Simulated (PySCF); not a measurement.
# Isotropic susceptibility

Method used: GIAO BHandHLYP/pcSseg-1 magnetisability, rotational g tensor and spin-rotation constants, non-relativistic, gas phase in PySCF 2.14.0. Geometry: GFN2-xTB.

Each molecule in one low-energy conformer.

(1) Give the isotropic susceptibility and related values for:
- BC1=C/CB\C=C/C=C\1
- BCB(C)CC#CC#C
- C=C(C)B1C=CBC=C1
- B/C=C(\CC#C)C(B)=C
- C=CCC1=CBC=CB1
- C#C[C@H]1CC(=C\F)/C1=C/C
- B/C1=C/B/C=C\C=C/C1

Answers

(1) 
```tsv
molecule	χ, cgs (10⁻⁶ cm³/mol)	magnetisability anisotropy (10⁻³⁰ J/T²)
BC1=C/CB\C=C/C=C\1	-83.4	1290
BCB(C)CC#CC#C	-80.6	444
C=C(C)B1C=CBC=C1	-59.8	589
B/C=C(\CC#C)C(B)=C	-70.4	420
C=CCC1=CBC=CB1	-56.5	417
C#C[C@H]1CC(=C\F)/C1=C/C	-83.5	177
B/C1=C/B/C=C\C=C/C1	-70.6	945
```

Cost: 7 timed runs behind this (inputs of 19 atoms) took 37 to 78 s of wall time each (median 59 s), on one thread of various Arm Neoverse and Intel Xeon processors. The hosts were shared with other jobs.
